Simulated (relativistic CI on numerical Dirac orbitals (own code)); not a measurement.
**Og¹⁰⁶⁺: computed level list**

Method of calculation: Dirac-Coulomb-Breit CI, KLI orbitals optimised for each configuration, a model potential for QED, unscaled Slater integrals (own radial code, finite nucleus).

Configurations in the expansion (outside the closed core [Ne]): 3s2, 3s.3p, 3p2, 3s.3d, 3d2, 3p.3d, 3p.4s, 3s.4s, 3d.4s, 3s.4p, 3s.4d, 3s.4f, 3s.5s, 3s.5p, 4s2, 3s.5d, 3s.5f, 3s.5g, 3s.6s, 3s.6p, 3s.6d. Levels of other configurations are missing.

| No. | Configuration | Term | J | E (eV) | % | Landé g | Lifetime (s) |
| --- | --- | --- | --- | --- | --- | --- | --- |
| 1 | 3s2 | 1S | 0 | 0.0 | 99 |  |  |
| 2 | 3s.3p | 3P° | 0 | 257.7 | 100 |  |  |
| 3 | 3s.3p | 3P° | 1 | 289.2 | 68 | 1.276 | 2.98e-11 |
| 4 | 3p2 | 3P | 0 | 627.0 | 67 |  | 4.41e-12 |
| 5 | 3s.3p | 3P° | 2 | 4424.2 | 100 | 1.455 | 2.86e-12 |
| 6 | 3s.3p | 1P° | 1 | 4490.3 | 67 | 1.127 | 2.61e-15 |
| 7 | 3p2 | 1D | 2 | 4748.7 | 52 | 1.103 | 1.64e-14 |
| 8 | 3p2 | 3P | 1 | 4758.2 | 100 | 1.462 | 3.61e-15 |
| 9 | 3s.3d | 3D | 1 | 4807.4 | 100 | 0.468 | 4.17e-15 |
| 10 | 3s.3d | 3D | 2 | 4842.3 | 52 | 1.078 | 2.21e-15 |
| 11 | 3p.3d | 3F° | 2 | 5080.0 | 75 | 0.720 | 4.05e-12 |
| 12 | 3p.3d | 3D° | 1 | 5157.4 | 50 | 0.798 | 3.31e-15 |
| 13 | 3s.3d | 3D | 3 | 5508.2 | 100 | 1.293 | 2.33e-13 |
| 14 | 3s.3d | 1D | 2 | 5540.2 | 63 | 1.029 | 1.40e-13 |
| 15 | 3p.3d | 3P° | 2 | 5824.7 | 48 | 1.256 | 2.13e-13 |
| 16 | 3p.3d | 3F° | 3 | 5831.9 | 46 | 1.071 | 2.37e-13 |
| 17 | 3p2 | 3P | 2 | 8936.8 | 66 | 1.292 | 1.76e-15 |
| 18 | 3p2 | 1S | 0 | 8974.2 | 67 |  | 1.77e-15 |
| 19 | 3p.3d | 3D° | 2 | 9279.7 | 53 | 1.022 | 1.96e-15 |
| 20 | 3p.3d | 3F° | 3 | 9295.3 | 53 | 1.032 | 2.02e-15 |
| 21 | 3p.3d | 3P° | 1 | 9298.1 | 55 | 1.036 | 1.95e-15 |
| 22 | 3p.3d | 3P° | 0 | 9299.5 | 100 |  | 1.94e-15 |
| 23 | 3d2 | 3F | 2 | 9643.2 | 69 | 0.754 | 2.22e-15 |
| 24 | 3d2 | 3P | 0 | 9695.6 | 62 |  | 2.15e-15 |
| 25 | 3p.3d | 3F° | 4 | 9961.7 | 100 | 1.212 | 3.62e-15 |
| 26 | 3p.3d | 1D° | 2 | 9982.5 | 45 | 1.180 | 3.45e-15 |
| 27 | 3p.3d | 3D° | 3 | 10012.4 | 69 | 1.195 | 3.49e-15 |
| 28 | 3p.3d | 1P° | 1 | 10036.7 | 61 | 1.058 | 3.35e-15 |
| 29 | 3d2 | 3F | 3 | 10338.2 | 100 | 1.046 | 4.37e-15 |
| 30 | 3d2 | 3P | 2 | 10358.7 | 50 | 1.133 | 4.27e-15 |

Energies count from the lowest computed level; ° marks odd parity; lifetimes are radiative, by E1, M1, E2, M2 decay to levels of this space only; some are left blank where a channel outside the calculation adds to the decay or the decay crosses a small, uncertain gap.

The mean weight of the leading LS term, summed over parents, in these 30 levels is 71 %, and that of the leading jj configuration (from the same eigenvectors) 98 %, so jj coupling describes them better and the LS labels are nominal.

At this charge energies of transitions that change n are usually good to better than 1 %, and those within a shell (Δn = 0) to a few per cent.

LS names give the leading component of a level, which can be under half, so a name can repeat, a term be missing and a line seem to break the LS rules.

Cost: the run behind this took 1 s (wall time) on one thread (processor not recorded).
